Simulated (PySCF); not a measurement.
Species: C₆H₁₃P.
Atom-mapped SMILES: `[CH2:1]=[CH:2][PH:3][C:4]([CH3:5])([CH3:6])[CH3:7]` (hydrogens: H8, H9 on C1; H10 on C2; H11 on P3; H12, H13, H14 on C5; H15, H16, H17 on C6; H18, H19, H20 on C7)

Geometry (GFN2-xTB, Å), atoms numbered from 1 in this order:
```xyz
20
C6H13P angstrom
C      2.9040    1.0283    0.1299
C      2.0930    0.0799   -0.3137
P      0.6139    0.3748   -1.3202
C     -0.7407   -0.2191   -0.1357
C     -0.5563    0.3483    1.2685
C     -2.0651    0.2655   -0.7262
C     -0.7170   -1.7463   -0.1010
H      2.6889    2.0734   -0.0257
H      3.8151    0.8033    0.6617
H      2.3443   -0.9658   -0.1737
H      0.4906    1.7280   -0.9744
H      0.3856    0.0180    1.7026
H     -1.3685    0.0138    1.9133
H     -0.5618    1.4372    1.2504
H     -2.8993   -0.0608   -0.1067
H     -2.0855    1.3531   -0.7830
H     -2.2039   -0.1314   -1.7304
H      0.2052   -2.1122    0.3469
H     -0.7952   -2.1532   -1.1083
H     -1.5524   -2.1242    0.4870
```

Method used: PySCF 2.14.0, density-fitted response routines, TDDFT CAM-B3LYP/def2-SVPD, vertical, gas phase, core orbitals frozen in the response.

Transition dipole moments from the ground state, in atomic units and in the frame of the coordinates above (overall signs are arbitrary), for the states with f of 0.002 or more among the lowest 7:

```
state  E (hartree)      μx      μy      μz
   S1       0.2087  -1.127  -0.346  -0.371
   S2       0.2322   0.146   0.402   0.039
   S3       0.2426   0.136   0.016  -0.222
   S4       0.2570   0.142  -0.118   0.370
   S5       0.2622  -0.567  -0.445  -0.126
   S6       0.2640   0.116   0.143  -0.149
   S7       0.2776   0.688   0.147  -0.610
```

(1) Work out the oscillator strengths.

(2) Which bond between heavy atoms lies closest to the direction of the S1 transition dipole?

(3) What angle do the transition dipoles of S2 and S3 make?

(4) How is the summed strength of these states shared among x, y and z?

(5) What peak molar absorption coefficient would the strongest computed level give as a lone Gaussian band 0.4 eV wide at half height?

Answers

(1) f = (2/3) ΔE |μ|² with ΔE in hartree (27.2114 eV).

```
state  |μ|² (au)  |μ| (D)      f
   S1      1.529     3.14  0.213
   S2      0.185     1.09  0.029
   S3      0.068     0.66  0.011
   S4      0.171     1.05  0.029
   S5      0.536     1.86  0.094
   S6      0.056     0.60  0.010
   S7      0.867     2.37  0.160
```

(2) C2–P3 and C1–C2, at 30° from it; next C4–C6 at 35°.

(3) |cos θ| = |μa·μb| / (|μa| |μb|) = 0.16, so θ ≈ 81° (taken between 0 and 90°, since the signs are arbitrary).

(4) (2/3) Σ ΔE μα² gives 0.333 for x, 0.086 for y and 0.126 for z, 0.545 in all.

(5) ε(max) = 2.175×10⁸ f / FWHM, with the width in cm⁻¹. S1: 2.175×10⁸ × 0.2128 / 3226 ≈ 14000 L mol⁻¹ cm⁻¹.

One conformer stands for the species.

The TDDFT CAM-B3LYP/def2-SVPD run behind this (20 atoms in its input) took 3.3 min of wall time on one thread (processor not recorded).
